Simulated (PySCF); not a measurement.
# Which setting was changed?

PySCF (NMR shieldings with GIAOs, density fitting), isolated neutral molecules in closed-shell states, PBE0-D3(BJ)/def2-SVP geometries kept fixed through all settings. All basis functions are spherical. Starting from PBE0/6-31G*, one thing was changed at a time: the basis to def2-SVP, the basis to IGLO-III, the basis to cc-pVTZ, the basis to 6-31G.

Changes against PBE0/6-31G* in 5 molecules:

```tsv
molecule	changed to	HOMO energy (eV)	mean 1H shielding (ppm)	mean 13C shielding (ppm)
FC(F)[C@H]1C=CC1	def2-SVP	-0.24	-0.47	-2.1
FC(F)[C@H]1C=CC1	IGLO-III	-0.29	-0.75	-20.2
FC(F)[C@H]1C=CC1	cc-pVTZ	-0.25	-0.79	-14.0
FC(F)[C@H]1C=CC1	6-31G	-0.15	+0.37	+2.7
BP[SiH2]OC	def2-SVP	-0.09	-0.46	+0.5
BP[SiH2]OC	IGLO-III	-0.13	-0.60	-13.6
BP[SiH2]OC	cc-pVTZ	-0.14	-0.62	-8.8
BP[SiH2]OC	6-31G	-0.01	+0.48	+4.2
FC[C@@]12C[C@@H]1[C@@H]2F	def2-SVP	-0.22	-0.41	-0.6
FC[C@@]12C[C@@H]1[C@@H]2F	IGLO-III	-0.29	-0.67	-15.2
FC[C@@]12C[C@@H]1[C@@H]2F	cc-pVTZ	-0.23	-0.70	-10.1
FC[C@@]12C[C@@H]1[C@@H]2F	6-31G	-0.18	+0.55	+5.3
C=C(F)CC(=C)F	def2-SVP	-0.25	-0.61	-3.3
C=C(F)CC(=C)F	IGLO-III	-0.34	-0.84	-21.8
C=C(F)CC(=C)F	cc-pVTZ	-0.29	-0.89	-14.7
C=C(F)CC(=C)F	6-31G	-0.17	+0.28	+1.6
C=C[C@@H]1CC1(F)F	def2-SVP	-0.26	-0.52	-2.8
C=C[C@@H]1CC1(F)F	IGLO-III	-0.35	-0.74	-19.9
C=C[C@@H]1CC1(F)F	cc-pVTZ	-0.29	-0.79	-13.5
C=C[C@@H]1CC1(F)F	6-31G	-0.19	+0.30	+2.7
```

For `CC(F)(F)C1=CC1` the PBE0/6-31G* run gave HOMO energy -7.29 eV, mean 1H shielding 29.59 ppm, mean 13C shielding 120.6 ppm. The changed runs lost their labels:

```csv
run,HOMO energy (eV),mean 1H shielding (ppm),mean 13C shielding (ppm)
A,-7.50,29.01,118.1
B,-7.47,29.98,124.2
C,-7.53,28.84,102.8
D,-7.49,28.80,108.6
```

Q: Which run belongs to which change?

A: A: def2-SVP; B: 6-31G; C: IGLO-III; D: cc-pVTZ.

```
run  change of HOMO energy (eV), here / mean of the others  change of mean 1H shielding (ppm), here / mean of the others  change of mean 13C shielding (ppm), here / mean of the others  next best match
  A                                          -0.21 / -0.21                                                 -0.58 / -0.49                                                    -2.5 / -1.7          cc-pVTZ
  B                                          -0.18 / -0.14                                                 +0.39 / +0.40                                                    +3.6 / +3.3         def2-SVP
  C                                          -0.24 / -0.28                                                 -0.75 / -0.72                                                  -17.8 / -18.1          cc-pVTZ
  D                                          -0.20 / -0.24                                                 -0.79 / -0.76                                                  -12.0 / -12.2         IGLO-III
```

Each run is given to the change whose mean effect on the other molecules lies nearest, every quantity measured in units of its scatter between molecules.

Q: Would one quantity have been enough? Give each run to the change with the nearest mean effect on that quantity alone.

A: mean 13C shielding: 4 of 4 runs rightly; mean 1H shielding: 3 of 4 runs rightly; HOMO energy: 1 of 4 runs rightly.

Only sets that this rule tells apart clearly are shown.

Wall times with 13 atoms in the input: PBE0/6-31G NMR shielding (6 runs), 6 to 10 s each; PBE0/6-31G* NMR shielding (6 runs), 8.8 to 18 s each; PBE0/def2-SVP NMR shielding (6 runs), 10 to 20 s each; PBE0/cc-pVTZ NMR shielding (6 runs), 38 to 75 s each; PBE0/IGLO-III NMR shielding (6 runs), 37 to 80 s each. They ran on one thread of various Arm Neoverse processors. This isn't a like-for-like benchmark. The hosts were shared with other jobs.
